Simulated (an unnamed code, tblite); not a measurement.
Forces on trans-Ti(py)2Br4 (C10H10Br4N2Ti) at its r2SCAN-D4/def2-SVP geometry. Total charge 0; singlet.

The xTB rows come from tblite. Single mean-field runs in def2-TZVP are fitted with def2-universal-jkfit. The restricted singlet is unstable towards broken spin symmetry in Hartree–Fock (as tested in another run); at PBE-D4/def2-TZVP this wasn't settled. Another isomer (singlet) lies 0.03 eV lower at PBE-D4/def2-TZVP; other spin states weren't run for this one.

GFN1-xTB (tblite), largest force 0.39 eV/Å:

```xyz
27
positions Å, forces eV/Å
Br    0.930    1.973    1.133    0.029    0.050    0.025
Br   -0.898   -2.045   -1.024   -0.030   -0.052   -0.025
Br    2.174   -0.419   -1.064    0.055   -0.015   -0.028
Br   -2.211    0.492    0.958   -0.053    0.017    0.029
C     0.260    2.161   -2.260   -0.341   -0.042   -0.190
C    -0.059    2.941   -3.369   -0.116   -0.174    0.109
C    -1.281    2.734   -4.012    0.016   -0.034    0.049
C    -2.139    1.752   -3.516    0.194    0.008    0.134
C    -1.749    1.017   -2.399    0.230    0.278   -0.154
C     1.244   -2.370    1.637   -0.084    0.105    0.369
C     1.621   -3.155    2.724   -0.119    0.203   -0.015
C     1.283   -2.735    4.011   -0.015    0.034   -0.049
C     0.580   -1.538    4.160    0.041   -0.037   -0.229
C     0.244   -0.807    3.023    0.193   -0.341   -0.024
N    -0.570    1.215   -1.781   -0.085    0.182   -0.268
N     0.568   -1.215    1.782    0.086   -0.183    0.268
Ti   -0.001    0.000    0.001    0.000    0.000    0.000
H     1.205    2.285   -1.728   -0.203    0.010   -0.143
H     0.650    3.696   -3.715   -0.247   -0.218    0.069
H    -1.559    3.329   -4.887    0.085   -0.181    0.266
H    -3.107    1.548   -3.980    0.303    0.097    0.108
H    -2.389    0.241   -1.974    0.116    0.176   -0.131
H     1.483   -2.661    0.612   -0.026    0.033    0.244
H     2.171   -4.083    2.549   -0.167    0.274    0.102
H     1.563   -3.330    4.885   -0.086    0.181   -0.266
H     0.290   -1.162    5.144    0.110   -0.153   -0.278
H    -0.302    0.136    3.091    0.114   -0.218    0.029
```

GFN2-xTB (tblite), largest force 0.49 eV/Å:

```
Br 0.059 0.123 0.071
Br -0.057 -0.130 -0.063
Br 0.136 -0.025 -0.068
Br -0.138 0.032 0.060
C -0.363 -0.188 -0.039
C -0.014 -0.033 0.022
C 0.015 -0.033 0.048
C 0.030 -0.002 0.029
C 0.351 0.212 0.005
C -0.168 0.266 0.262
C -0.023 0.034 -0.010
C -0.015 0.033 -0.048
C 0.006 0.001 -0.042
C 0.178 -0.291 -0.229
N -0.088 0.187 -0.277
N 0.088 -0.189 0.276
Ti 0.000 -0.001 0.000
H -0.151 0.084 -0.201
H -0.329 -0.325 0.132
H 0.124 -0.265 0.390
H 0.430 0.109 0.185
H 0.027 0.183 -0.190
H 0.019 -0.064 0.257
H -0.241 0.403 0.104
H -0.125 0.265 -0.389
H 0.140 -0.187 -0.420
H 0.107 -0.202 0.134
```

PBE-D4/def2-TZVP (unnamed code), largest force 0.17 eV/Å:

```
Br 0.060 0.124 0.069
Br -0.059 -0.129 -0.064
Br 0.137 -0.027 -0.067
Br -0.137 0.032 0.062
C 0.092 0.123 -0.074
C -0.018 -0.017 0.009
C -0.002 0.004 -0.006
C 0.024 0.004 0.010
C -0.145 -0.010 -0.089
C 0.084 -0.149 0.000
C -0.012 0.023 0.004
C 0.003 -0.003 0.006
C 0.006 -0.010 -0.024
C -0.033 0.036 0.163
N -0.001 0.003 -0.007
N 0.002 -0.004 0.006
Ti 0.000 0.000 0.000
H -0.089 -0.007 -0.051
H -0.065 -0.063 0.025
H 0.024 -0.051 0.075
H 0.084 0.022 0.036
H 0.059 0.072 -0.045
H -0.018 0.025 0.098
H -0.048 0.078 0.021
H -0.024 0.051 -0.075
H 0.028 -0.037 -0.081
H 0.050 -0.090 -0.002
```

Wall times with 27 atoms in the input: PBE-D4/def2-TZVP single point in the unnamed code, 23 s on one NVIDIA H100 GPU, with 2 threads of AMD EPYC 7R13. The hosts and some GPUs were shared, so the times are rough. The unnamed code was a development build.
